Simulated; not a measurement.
Reactions of BH5SSiZn (`[BH2][Zn][S][SiH3]`).

Isolated molecules relaxed with PBE0-D4/def2-TZVP; ΔE leaves out vibrations. CBS: MP2 limit from def2 TZ/QZ plus the TZ coupled-cluster correction, frozen cores. This one scheme is used for every species, atoms too. DFT in def2-TZVPP. B3LYP here is the variant with VWN-RPA as its local correlation; programs differ in this. No spin–orbit coupling; open shells (•) take unrestricted orbitals. Spin–orbit coupling would lower the free atoms: a little for B, S, Si. Scalar relativity is left out up to krypton. One conformer a species, not always the lowest.

| reaction | CCSD(T)/CBS(def2) (kcal/mol) |
| --- | --- |
| `[BH2][Zn][S][SiH3]` + ethane → `[BH2][Zn][CH2]C` + `[SiH3]S` | 37.5 |
| `[BH2][Zn][S][SiH3]` + H₂O → `[BH2][Zn][OH]` + `[SiH3]S` | 15.7 |
| `[BH2][Zn][S][SiH3]` + `C=CCCC` → `[BH2][Zn][CH2]C` + `C=CCS[SiH3]` | ? |
| `[BH2][Zn][S][SiH3]` → B• + 5 H• + S• + Si• + Zn (atom) | 590.4 |
| `[BH2][Zn][S][SiH3]` + SiH₄ → `[BH2][Zn][SiH3]` + `[SiH3]S` | 24.7 |
| `[BH2][Zn][S][SiH3]` + NH₃ → `[BH2][Zn][NH2]` + `[SiH3]S` | ? |
| `[BH2][Zn][S][SiH3]` + H–F → `[BH2][Zn][F]` + `[SiH3]S` | 5.8 |
| `[BH2][Zn][S][SiH3]` + `BO[SiH2]N` → `[BH2][Zn][NH2]` + `BO[SiH2]S[SiH3]` | 21.2 |

Problem. Fill in the missing values. (Estimate.)

Solution. The calculation gave: `[BH2][Zn][S][SiH3]` + `C=CCCC` → `[BH2][Zn][CH2]C` + `C=CCS[SiH3]`: +39.2 kcal/mol; `[BH2][Zn][S][SiH3]` + NH₃ → `[BH2][Zn][NH2]` + `[SiH3]S`: +23.0 kcal/mol.

Largest T1 diagnostic: 0.017, for Zn (atom).

Wall times of runs on species here (2 to 15 atoms): PBE0-D4/def2-TZVPP single point (16 runs), 0.15 to 15 s each; PBE0-D4/def2-TZVP vibrational analysis (13 runs), 0.8 s to 3.4 min each. They ran on 2 to 4 threads of various AMD EPYC and Arm Neoverse processors (where recorded). Some hosts were shared, so the times are rough. The program was a development build.
